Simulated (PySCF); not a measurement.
Lowest singlet excitation (eV) of eight compounds of closed-shell metals: TDA-PBE beside TDA-CAM-B3LYP, computed with PySCF for isolated molecules in the bases named; differences from unrounded values. The eight are the first of their class met in an unordered collection, after screening for sound electronic states; none was chosen by its value. Each molecule has one DFT geometry for both levels.

```json
[
 {"molecule": "C2H6SZn, SMILES [CH2](C)[Zn][SH]", "basis": "def2-SVPD", "TDA-CAM-B3LYP": "5.48"},
 {"molecule": "CH6AlOP, SMILES [CH3][Al]([OH])[PH2]", "basis": "def2-SVPD", "TDA-CAM-B3LYP": "5.61"},
 {"molecule": "Ga(Cl)2(SeH) (Cl₂GaHSe), SMILES [Cl][Ga]([Cl])[SeH]", "basis": "def2-SVPD", "TDA-CAM-B3LYP": "4.86"},
 {"molecule": "Ga(F)(OH)2(OH2) (FGaH₄O₃), SMILES O.[OH][Ga]([OH])[F] (of its parts, which are bonded in the computed structure), neutral, multiplicity 1", "basis": "def2-SVPD", "TDA-CAM-B3LYP": "6.77"},
 {"molecule": "Al(F)(Me)(NCO) (C2H3AlFNO), SMILES [CH3][Al]([F])[N]=C=O", "basis": "def2-SVPD", "TDA-CAM-B3LYP": "6.45"},
 {"molecule": "CH5BrGaN, SMILES [CH3][Ga]([NH2])[Br]", "basis": "def2-SVPD", "TDA-CAM-B3LYP": "5.98"},
 {"molecule": "C2H3Cl2Ga, SMILES C=[CH][Ga]([Cl])[Cl]", "basis": "def2-SVPD", "TDA-CAM-B3LYP": "5.75"},
 {"molecule": "Al(Cl)2(NHMe) (CH₄AlCl₂N), SMILES [Cl][Al]([Cl])[NH]C", "basis": "def2-SVPD", "TDA-CAM-B3LYP": "5.47"}
]
```

Estimate the TDA-PBE values and say how TDA-PBE differs from TDA-CAM-B3LYP over the set. (An estimate is asked for; the answer gives what the named calculation found.)


| molecule | TDA-PBE | difference |
|---|---|---|
| C2H6SZn, SMILES [CH2](C)[Zn][SH] | 4.84 | -0.64 |
| CH6AlOP, SMILES [CH3][Al]([OH])[PH2] | 4.95 | -0.66 |
| Ga(Cl)2(SeH) (Cl₂GaHSe), SMILES [Cl][Ga]([Cl])[SeH] | 4.19 | -0.66 |
| Ga(F)(OH)2(OH2) (FGaH₄O₃), SMILES O.[OH][Ga]([OH])[F] (of its parts, which are bonded in the computed structure), neutral, multiplicity 1 | 5.41 | -1.36 |
| Al(F)(Me)(NCO) (C2H3AlFNO), SMILES [CH3][Al]([F])[N]=C=O | 5.70 | -0.75 |
| CH5BrGaN, SMILES [CH3][Ga]([NH2])[Br] | 5.02 | -0.95 |
| C2H3Cl2Ga, SMILES C=[CH][Ga]([Cl])[Cl] | 4.83 | -0.92 |
| Al(Cl)2(NHMe) (CH₄AlCl₂N), SMILES [Cl][Al]([Cl])[NH]C | 4.45 | -1.03 |
TDA-PBE lies below TDA-CAM-B3LYP in 8 and above it in 0 of the eight; the mean signed difference is -0.87 and the largest -1.36 eV.
